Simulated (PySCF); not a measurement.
Cl$_{2}$MoO$_{2}$, charge +1, doublet (typed; the unrestricted solution is spin-contaminated), geometry from GFN2-xTB (such geometries of metal compounds can be far from the true shape) (the multiplicity is a formal guess) (all electrons, no relativity).

The PySCF input:
```python
from pyscf import gto, scf

mol = gto.M(
    atom='''
Mo    0.282915   -0.052327    0.093462
O     1.480408   -0.590105   -0.906962
O     0.776017    0.172766    1.652380
Cl   -0.453909    1.804449   -0.662784
Cl   -1.306904   -1.478776    0.081093
''',
    basis='3-21g',
    charge=1,
    spin=1,
    verbose=4,
)

mf = scf.UHF(mol)
mf.kernel()
mf.analyze()
```

Task: What is the computed HOMO energy (HF/3-21G run with PySCF)?

Result: -18.95 eV

Task: Estimate the nuclear repulsion energy that HF/3-21G returns for this input.

Result: 718.7616 Eh

Task: What is the computed number of basis functions (HF/3-21G)?

Result: 80

Task: What is the computed <S^2> (HF/3-21G)?

Result: 1.280

Task: What total energy does HF/3-21G give?

Result: -5019.6668 Eh

These values belong to the state on which the SCF converged, which isn't shown to be the lowest.
